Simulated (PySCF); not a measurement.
This PySCF input asks for the NMR shieldings of SMILES CS[Si@@H](C)[SiH2]O[SiH3], C2H12OSSi3; the geometry comes from GFN2-xTB.

```python
import basis_set_exchange as bse
import numpy as np
from pyscf import gto, dft
from pyscf.prop import nmr

atoms = """
C    -3.690759    0.484662   -0.360503
S    -2.288956    1.374123   -1.101395
Si   -0.644007    0.428048   -0.053413
C    -0.782326   -1.466453   -0.285794
Si    1.314301    1.324172   -0.856755
O     2.429216    0.455405   -0.055874
Si    3.696309   -0.450280    0.375138
H    -3.622586    0.533302    0.721496
H    -3.684288   -0.546716   -0.697655
H    -4.594575    0.979391   -0.699519
H    -0.967033    0.675965    1.368145
H    -0.882497   -1.729352   -1.337024
H    -1.632537   -1.891976    0.243158
H     0.113474   -1.953330    0.089640
H     1.582017    1.146669   -2.288965
H     1.597010    2.719714   -0.509708
H     3.990079   -0.061782    1.750907
H     3.255020   -1.841636    0.272301
H     4.802333   -0.170676   -0.536148
"""
names = dict.fromkeys(["C", "S", "Si", "O", "H"], "pcSseg-1")
basis = {el: gto.basis.parse(bse.get_basis(n, elements=[el], fmt="nwchem")) for el, n in names.items()}
mol = gto.M(atom=atoms, basis=basis, charge=0, verbose=0)
mf = dft.RKS(mol, xc="PBE0")
mf.grids.level = 2
mf.grids.alignment = dft.numint.BLKSIZE   # the property module wants whole blocks of grid points
mf.conv_tol = 1e-9
mf.kernel()

calc = nmr.RKS(mf)   # GIAO
C = mf.mo_coeff
Co = C[:, mf.mo_occ > 0]
resp = mf.gen_response(singlet=True, hermi=2)
def vind(x):   # induced exchange potential for any number of trial vectors
    d = np.einsum("pi,xij,qj->xpq", C, 2 * x.reshape(-1, C.shape[1], Co.shape[1]), Co, optimize=True)
    return np.einsum("xpq,pi,qj->xij", resp(d - d.transpose(0, 2, 1)), C, Co, optimize=True).ravel()
mo1, _ = nmr.rhf.solve_mo1(calc, with_cphf=vind)
sigma = calc.kernel(mo1)
for i, s in enumerate(sigma):   # ppm
    print("%2d %-2s %9.2f" % (i, mol.atom_pure_symbol(i), np.trace(s) / 3))
```

Task: Give the expected output.

Result: 
```
 0 C     171.07
 1 S     703.87
 2 Si    373.18
 3 C     190.14
 4 Si    378.56
 5 O     352.22
 6 Si    391.18
 7 H      29.96
 8 H      29.55
 9 H      29.58
10 H      26.61
11 H      31.54
12 H      30.77
13 H      31.24
14 H      26.17
15 H      26.16
16 H      26.66
17 H      26.63
18 H      26.63
```

These numbers come from an equivalent density-fitted implementation of the same equations, which agrees with the script to about 0.01 ppm for H and up to a few tenths of a ppm for heavy atoms, so last digits may differ.

Task: Turn these shieldings into chemical shifts. δ = σ(ref) − σ, references computed at the same level: ¹³C (186.93 ppm) and ²⁹Si (349.16 ppm) and ¹H (31.72 ppm) against TMS; ³³S (503.73 ppm) vs CS2; H2O for ¹⁷O (336.08 ppm).

Result: Averaging equivalent atoms: C 0: 15.9; C 3: -3.2; S 1: -200; Si 2: -24.0; Si 4: -29.4; Si 6: -42.0; O 5: -16.1; H 15: 5.56; H 14: 5.55; H 10: 5.11; H 16/17/18: 5.07; H 7/8/9: 2.02; H 11/12/13: 0.53 ppm. Experimental scales use liquid or dissolved standards, which lie at an offset from isolated H2O (liquid H2O: subtract about 36 ppm).

Size and cost of the density-fitted run: 207 basis functions, 29 s wall time on 1 thread of an Arm Neoverse V2, shared host; peak memory 0.94 GiB.
